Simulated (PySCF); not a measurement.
Species: C2H8F2GeSi.
Geometry (PBE0-D3(BJ)/def2-SVP, Å), atoms numbered from 1 in this order:
```
atom  x, y, z in Å
F1     2.7923    1.5731   -0.0884
C2     1.6812    0.9341   -0.5378
F3     2.0671    0.0277   -1.4813
Si4    0.8201   -0.0063    0.9010
C5    -0.5372   -1.0897    0.1986
Ge6   -1.9529   -0.1553   -0.7852
H7     1.0453    1.6845   -1.0454
H8     1.8773   -0.8088    1.5835
H9     0.2759    1.0116    1.8499
H10   -0.0791   -1.8280   -0.4802
H11   -1.0106   -1.6531    1.0198
H12   -2.5953    0.9181    0.1143
H13   -3.0331   -1.1567   -1.2323
H14   -1.3582    0.5335   -2.0283
```

Method: core-valence-separated Tamm–Dancoff BHandHLYP/aug-pcX-1 (pcseg-1 on H, def2-SVPD on Ge, def2-SVPD on Si) in PySCF, non-relativistic, gas phase, PBE0-D3(BJ)/def2-SVP geometry. BHandHLYP without relativity tends to put these K edges a few eV too low, so spacings mean more than positions.

The lowest roots of each edge with f over 0.003 (five at most, numbered afresh; weaker and dark ones are left out), with transition dipoles (au) in the frame of the coordinates:

| root | edge | E (eV) | μx | μy | μz |
| --- | --- | --- | --- | --- | --- |
| 1 | C | 285.65 | 0.0289 | -0.0502 | 0.0385 |
| 2 | C | 286.01 | -0.0379 | 0.0130 | 0.0522 |
| 3 | C | 286.28 | -0.0146 | 0.0179 | -0.0024 |
| 4 | C | 286.38 | 0.0497 | 0.0419 | 0.0290 |
| 5 | C | 286.70 | -0.0106 | -0.0215 | -0.0052 |
| 6 | F | 685.77 | -0.0167 | 0.0220 | 0.0282 |
| 7 | F | 685.80 | -0.0355 | -0.0150 | -0.0056 |
| 8 | F | 687.00 | -0.0156 | 0.0055 | 0.0073 |
| 9 | F | 687.04 | -0.0199 | -0.0034 | 0.0001 |
| 10 | F | 687.20 | -0.0057 | -0.0187 | -0.0136 |

Q: What are the oscillator strengths?

A: f = (2/3) ΔE |μ|², with ΔE in hartree (27.2114 eV):

```tsv
root	ΔE (Eh)	|μ|² (au)	f	core hole on
1	10.4976	0.004837	0.034	C5
2	10.5106	0.004330	0.030	C5
3	10.5204	0.000539	0.004	C5
4	10.5242	0.005067	0.036	C5
5	10.5360	0.000602	0.004	C5
6	25.2015	0.001558	0.026	F3
7	25.2028	0.001517	0.025	F1
8	25.2469	0.000327	0.005	F3
9	25.2482	0.000408	0.007	F1
10	25.2540	0.000567	0.010	F3
```

Q: Molecules are fixed in this frame and the field points along x. What effective strengths 3 f cos²θ do the roots have (θ between field and μ)?

A: root 1 (C5): 0.018, root 2 (C5): 0.030, root 3 (C5): 0.004, root 4 (C5): 0.052, root 5 (C5): 0.002, root 6 (F3): 0.014, root 7 (F1): 0.064, root 8 (F3): 0.012, root 9 (F1): 0.020, root 10 (F3): 0.002. Root 7 is the strongest. Averaged over all orientations cos²θ is 1/3, which gives f back.

 The BHandHLYP/aug-pcX-1 (pcseg-1 on H, def2-SVPD on Ge, def2-SVPD on Si) calculation is non-relativistic and has no spin–orbit coupling, an omission that weighs most on germanium.

One conformer stands for the species.

Time and hardware: the PySCF run behind this (14 atoms in its input) took 40 s of wall time on one thread of Arm Neoverse N1, with a peak memory of 0.91 GiB. The host was shared with other jobs, which can slow a run.
